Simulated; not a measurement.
Task: Charge is removed step by step from the 3s down level of K, starting from [Ne] 3s(up 1, down 1) 3p6 4s1. Code: a radial shooting solver on a logarithmic mesh with Libxc functionals. Model: scalar-relativistic Kohn-Sham, LDA (Slater exchange, Perdew-Wang correlation), spin-polarised, spherical densities, finite nucleus; open shells are filled with parallel spins first; Fermi nuclear charge, rms radius 3.4349 fm. At the starting occupation the eigenvalue is -35.082 eV. Estimate the energy to remove one whole electron from this level, the eigenvalue at the end, and how far E(n) bends from a straight line.

Result: Delta-SCF 41.398 eV; final eigenvalue -48.018 eV; the deviation from the straight line is -1.620 eV at 0.5 electron removed, the largest on the grid computed. Slater's transition state (half an electron removed) gives 41.328 eV. Integrating minus the eigenvalue over the occupation (Janak's theorem) gives 41.402 eV. In this scalar-relativistic scheme the density is built from large components alone, so the theorem holds only approximately. The mean slope of the eigenvalue, de/dn, is 12.9 eV per electron.

Cost: 9 timed runs behind this needed 0.15 to 0.17 s of wall time each (median 0.17 s), on one thread (processor not recorded).
